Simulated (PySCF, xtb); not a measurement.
C5H5Cl, SMILES CC#C/C=C\Cl.

xtb with GFN2-xTB at its own geometry gives an orbital gap of 3.69 eV and a dipole moment of 1.76 D.

Coordinates come from a PBE0-D3(BJ)/def2-SVP optimisation. The structure was generated by enumeration; whether it is a known compound was not checked.

Q: What does PBE/def2-TZVP in PySCF give? (An estimate is asked for; the answer gives what the named calculation found.)

A: gap 3.77 eV (levels -5.62 and -1.84 eV), dipole 1.27 D.
